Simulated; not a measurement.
# F⁻ ··· C2H3N

The pair of F⁻ (SMILES [F-], atom 1) and C2H3N (SMILES CC#N, atoms 2–7), both closed shells, in one local arrangement (a lower one may exist), relaxed at PBE0-D4/def2-TZVPD:

F1  (-0.186, -0.034, -2.386)
C2  (-0.297, -0.224, 0.168)
C3  (0.693, 0.467, 0.934)
N4  (1.507, 1.037, 1.529)
H5  (-1.292, 0.138, 0.442)
H6  (-0.182, -0.087, -1.067)
H7  (-0.243, -1.296, 0.380)
(Å)

Computed with an electronic-structure code (basis: def2-TZVPPD, with def2-QZVPPD for the basis limit); correlated methods freeze the cores. B3LYP uses VWN-RPA correlation. Extrapolation: Hartree–Fock as exp(−7.88 √X), correlation as X^−2.97. Interaction energies count from these two fragments, frozen as in the pair, with the counterpoise correction; negative means bound.

Problem. What is the interaction energy by CCSD(T) at an estimated basis limit (MP2 extrapolated from triple and quadruple zeta, plus CCSD(T) − MP2 in triple zeta)? (An estimate is asked for; the value comes from the calculation.)

Solution. The calculation gives: -31.09 kcal/mol. Hartree–Fock alone gives -27.46 kcal/mol at the basis limit. It counts from the two fragments frozen as in the pair.

The same quantity by other methods in triple zeta, and each one's difference from that estimate:
```csv
method,E_int (kcal/mol),difference
PBE-D4,-34.69,-3.60
revPBE-D4,-32.75,-1.66
BLYP-D4,-31.53,-0.44
r2SCAN-D4,-35.87,-4.78
B97M-V,-33.02,-1.93
PBE0-D4,-35.11,-4.01
B3LYP-D4,-32.67,-1.57
HSE06-D4,-35.21,-4.12
wB97X-V,-31.78,-0.69
wB97M-V,-32.19,-1.10
B2PLYP,-30.67,0.43
HF,-27.26,3.83
MP2,-29.71,1.38
CCSD,-28.84,2.25
CCSD(T),-29.49,1.61
```
Differences are method less estimate.

Problem. Which atoms make the shortest contact between the fragments?

Solution. F1 and H6, 1.32 Å apart.

Energy to bend the free fragments (PBE0-D4 minima) into their shapes in the pair, CCSD(T)/def2-TZVPPD: C2H3N 7.77 kcal/mol. This must be added to the interaction energy to get the binding energy from relaxed fragments.

Basis-set superposition shift (counterpoise-corrected less uncorrected): CCSD(T) 1.48; MP2 1.48; HF 0.04; PBE0-D4 0.07; wB97M-V 0.05 kcal/mol.

The T1 diagnostic stays at or below 0.023.

For scale, one of the runs: CCSD(T)/def2-TZVPPD, 202 basis functions, launched by `dft run in.yaml --threads 4 --pin off --events-out ev --progress --plain --max-ram 9574MiB`. Hardware: 4 CPU threads of an Arm Neoverse V1, shared host. Wall time 16 s; peak host memory 1.9 GiB.
